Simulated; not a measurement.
Task: Rn XIII, 74 electrons, occupied as [Xe] 4f14 5d6. Method: Dirac Kohn-Sham, LB94 model potential, spin-unpolarised, spherical densities, finite nucleus; open shells fill j = l - 1/2 first; Fermi nuclear charge, rms radius 5.6915 fm; computed with a radial shooting solver on a logarithmic mesh with Libxc functionals. Some entries of the table are withheld. Estimate them.

orbital  occ.  eigenvalue (hartree)  <r^2> (bohr^2)
1s1/2       2             -3633.887       0.0003146
2s1/2       2             -668.4464        0.004682
2p1/2       2                   (1)        0.003262
2p3/2       4                   (2)        0.004435
3s1/2       2             -170.2008         0.03028
3p1/2       2             -159.0480         0.02734
3p3/2       4             -136.0316         0.03354
3d3/2       4             -117.6461         0.02540
3d5/2       6             -112.8174         0.02707
4s1/2       2             -46.56439          0.1435
4p1/2       2             -41.62868          0.1442
4p3/2       4             -35.86790          0.1737
4d3/2       4             -27.79120          0.1765
4d5/2       6             -26.71224          0.1862
4f5/2       6             -16.17099             (3)
4f7/2       8             -15.90587             (4)
5s1/2       2             -15.06455          0.6325
5p1/2       2             -13.21933          0.6938
5p3/2       4             -11.89296          0.8286
5d3/2       4              -9.12825           1.042
5d5/2       2              -8.92267           1.091

Result: 
(1) 2p1/2 eigenvalue (hartree): -644.3147
(2) 2p3/2 eigenvalue (hartree): -542.4788
(3) 4f5/2 <r^2> (bohr^2): 0.1891
(4) 4f7/2 <r^2> (bohr^2): 0.1943

The calculation behind this needed 0.2 s (wall time) on one thread (processor not recorded).
